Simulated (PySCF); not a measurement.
Two-component Hartree-Fock for U⁵⁰⁺ (uranium, charge +50)

Start: [Kr] 4d6; 4d3/2 filled at m_j = -3/2, -1/2, +1/2, +3/2; 4d5/2 filled at m_j = +3/2, +5/2. Calculated with PySCF 2.14 in an uncontracted even-tempered set (16 s from 7.4 bohr⁻², ratio 2.8; 14 p from 9.6 bohr⁻², ratio 2.8; 9 d from 9.6 bohr⁻², ratio 2.8; 3 f from 39 bohr⁻², ratio 3): generalised Hartree-Fock with the X2C-1e Hamiltonian and a Gaussian nucleus; one run each with spin-orbit coupling (SO) switched off, then screened by Boettger's factors.

```
spinor shell  electrons  ε, spin-free (eV)  ε, screened SO (eV)  weight of nominal j (screened SO)  rms radius, screened SO (bohr)
       1s1/2          2          -118847.9            -118765.5                              1.000                          0.0153
       2s1/2          2           -24443.1             -24415.0                              1.000                          0.0619
       2p1/2          2           -20791.6             -23615.6                              1.000                          0.0518
       2p3/2          4           -20791.6             -19781.0                              1.000                          0.0614
       3s1/2          2            -8071.0              -8060.4                              1.000                           0.156
       3p1/2          2            -7034.2              -7702.2                              1.000                           0.149
       3d3/2          4            -6127.1              -6237.4                              1.000                           0.144
       3d5/2          6            -6127.1              -6044.5                              1.000                           0.149
       4s1/2          2            -3620.9              -3616.7                              1.000                           0.326
       4p1/2          2            -3240.5              -3465.7                              1.000                           0.322
       4p3/2          4            -3240.5              -3154.3                              1.000                           0.355
       4d3/2          4            -2898.2              -2928.0                              0.997                           0.336
       4d5/2          2            -2898.2              -2868.6                              0.997                           0.344
```

Where does 3p3/2 lie, and what is the 3p spin-orbit splitting (screened SO)?

At -6785.0 eV, 917.23 eV above 3p1/2.

```
   quantity     spin-free   screened SO
E (hartree)  -26172.44859  -26260.13996
        M_J             4             4
       ⟨J²⟩        20.000        20.003
       ⟨L²⟩         6.000        13.649
       ⟨S²⟩         6.000         2.890
```

Each row is a mean over spinors that exchange with the open shell spreads.

Breit and QED terms are absent; they matter most for the inner s and p1/2 levels.

Densities and radii are taken from the X2C orbitals without a picture-change correction, which distorts them close to the nucleus.

Without spin-orbit coupling the j labels of p, d and f shells carry no meaning; the spin-free column gives the mean over the occupied spinors of each nl shell.

Run times: of two timed runs behind this, the shorter took 7.1 s of wall time and the longer 17 s, on one thread of AMD EPYC 7R13. The hosts were shared with other jobs, which can slow a run. Work shared with other runs, such as the integrals, isn't counted.
